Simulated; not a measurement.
Excited configurations of Fm I: one electron is placed in a higher orbital outside [Rn] 5f12 7s1. The ground configuration is [Rn] 5f12 7s2. Calculated with a radial shooting solver on a logarithmic mesh with Libxc functionals: Dirac Kohn-Sham, PBE, spin-unpolarised, spherical densities, point nucleus; open shells fill j = l - 1/2 first. Excitation = E - E(ground); binding = E(ion) - E, where the ion is the core of charge +1; n* = 1/sqrt(2 binding) in atomic units, and the quantum defect is n - n*.

| outer orbital | excitation (eV) | binding (eV) | n* | quantum defect | eigenvalue (eV) | <r> (bohr) |
|---|---|---|---|---|---|---|
| 6d3/2 | 3.312 | 3.444 | 1.988 | 4.012 | -0.790 | 4.094 |
| 6f5/2 | 5.834 | 0.922 | 3.841 | 2.159 | -0.430 | 17.00 |
| 7p1/2 | 2.864 | 3.892 | 1.870 | 5.130 | -1.910 | 5.157 |
| 7d3/2 | 5.314 | 1.442 | 3.072 | 3.928 | -0.715 | 11.99 |
| 7f5/2 | 6.113 | 0.643 | 4.599 | 2.401 | -0.367 | 28.71 |

The Delta-SCF ionisation energy is 6.756 eV (NIST Atomic Spectra Database: 6.5 eV, semi-empirical). Self-interaction in the functional shifts the binding energies and quantum defects, so they are the method's values and not measured ones. Spin polarisation and multiplet splitting are left out, so open shells lie too high by an amount that depends on their filling.

Beside tabulated values, note that spin-unpolarised runs miss the spin-polarisation part of the exchange energy of open shells.

Timing: 7 timed runs behind this took 0.2 to 0.3 s of wall time each (median 0.24 s), on one thread (processor not recorded).
